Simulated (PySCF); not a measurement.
Heteronuclear NMR

Geometry (Å), atoms numbered from 1 in this order:
```xyz
20

C    -3.4417   -0.8788   -0.2744
C    -2.6081    0.1304   -0.0700
Si   -0.8629   -0.0485    0.6286
O    -0.6623   -1.4560    1.4331
C    -0.8095    1.3574    1.8769
N    -0.7119    2.2383    2.6042
Si    1.0003   -0.0152   -0.7639
Si    1.8568    2.1443   -0.9616
Si    2.5547   -1.6563   -0.1858
H    -3.1792   -1.8926   -0.0127
H    -4.4211   -0.7470   -0.7085
H    -2.9219    1.1246   -0.3647
H    -1.2794   -1.7754    2.0879
H     0.4473   -0.3719   -2.0978
H     2.1193    2.5015   -2.3571
H     3.1353    2.2756   -0.2592
H     0.9575    3.1682   -0.4270
H     1.9990   -2.7554    0.6032
H     3.6388   -1.0668    0.6081
H     3.1839   -2.2656   -1.3624
```

Non-relativistic Hamiltonian, one computed conformer, averaged over atoms made equivalent by symmetry, fast rotation or ring inversion, isolated molecule. Structure optimised with GFN2-xTB; shieldings: GIAO PBE0/pcSseg-1; PySCF 2.14.

Question: Predict the $^{29}$Si NMR data.

Answer: 
| atoms | environment | σ (ppm) | δ (ppm) |
| --- | --- | --- | --- |
| Si3 | silicon bonded to 2 C, O, Si | 376.3 | -29.3 |
| Si9 | silicon bonded to Si, 3 H | 458.6 | -97.0 |
| Si8 | silicon bonded to Si, 3 H | 462.0 | -99.8 |
| Si7 | silicon bonded to 3 Si, H | 488.9 | -121.9 |

Shieldings were converted by a linear fit to measured shifts: $^{29}$Si (scatter 8.9 ppm rms, 25.8 ppm with the 6 outliers that the fit left out vs TMS, solution or neat liquid). A few per cent of atoms miss by over 2 rms, more outside the fitted compound classes.

On a 600 MHz spectrometer $^{29}$Si resonates near 119.2 MHz, so 1 ppm is 119.2 Hz.

Question: What are the $^{15}$N shifts?

Answer: 
```json
{"atoms": "N6", "environment": "nitrile nitrogen", "σ (ppm)": "-91.6", "δ (ppm)": "-63.7"}
```

Shieldings were converted by a linear fit to measured shifts: $^{15}$N (scatter 6.3 ppm rms vs CH3NO2, solution or neat liquid). A few per cent of atoms miss by over 2 rms, more outside the fitted compound classes.

On a 600 MHz spectrometer $^{15}$N resonates near 60.8 MHz, so 1 ppm is 60.8 Hz.

Question: What are the $^{17}$O shifts?

Answer: 
```json
{"atoms": "O4", "environment": "oxygen bonded to Si, H", "σ (ppm)": "301.6", "δ (ppm)": "-8.0"}
```

Shieldings were converted by a linear fit to measured shifts: $^{17}$O: δ = 266.70 − 0.911σ (rms 10.7 ppm, 155 shifts, 12.2 ppm with the 3 outliers that the fit left out vs liquid water, solution or neat liquid). Occasional misses reach two or three times the rms, and more in compound classes unlike the fitted ones.

On a 500 MHz spectrometer $^{17}$O resonates near 67.8 MHz, so 1 ppm is 67.8 Hz.

The PBE0/pcSseg-1 NMR shielding run behind this (20 atoms in its input) took 2.1 min (wall time) on one thread of Arm Neoverse N1, with a peak memory of 1.1 GiB. The host was shared with other jobs, which can slow a run.
